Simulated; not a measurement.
The gradient vanishes at this geometry of [Ga(O)H2]−.

```xyz
4

Ga    -0.0164     0.0000     0.0306
O     -0.8361     0.0000     1.5583
H     -0.7553     0.0000    -1.4284
H      1.6079     0.0000    -0.1605
```
Charge -1, spin multiplicity 1.

**Question.** Is this stationary point a minimum or a saddle point for PBE/def2-TZVPD, restricted as run? Give the evidence from the Hessian.

**Answer.** Minimum. Modes (cm⁻¹): 466, 526, 733, 781, 1595, 1677.
